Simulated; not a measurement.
Results of a calculation; reference values are marked as such.
All-electron atom: Es82+ in [Ne] 3s2 3p5 (the NIST ground configuration). Level of theory: non-relativistic Kohn-Sham, PBE, spin-polarised, spherical densities, point nucleus; open shells are filled with parallel spins first (spin-orbit coupling, left out, can overturn this in heavy ions); relativity is left out, which matters for an element this heavy (a radial shooting solver on a logarithmic mesh with Libxc functionals).

Normalised radial functions P(r) = r R(r), r in bohr:

r          3d up
0.001511  0.0002
0.001875  0.0004
0.002327  0.0008
0.002888  0.0015
0.003585  0.0028
0.004449  0.0051
0.005521  0.0095
0.006853  0.0174
0.008505  0.0315
0.01064   0.0575
0.01321   0.1012
0.01639   0.1748
0.02034   0.2946
0.02525   0.4821
0.03133   0.7612
0.03889   1.1499
0.04826   1.6451
0.0599    2.2017
0.07494   2.7314
0.093     3.0341
0.1154    2.9763
0.1433    2.5017
0.1778    1.7363
0.2207    0.9511
0.2739    0.3889
0.3399    0.1105
0.4218    0.0200

3d up (empty): eigenvalue -10989.2 eV, 0 radial nodes, <r> = 0.118 bohr, 90 % of the charge inside 0.179 bohr.

Timing: the run behind this needed 0.14 s of wall time on one thread (processor not recorded).
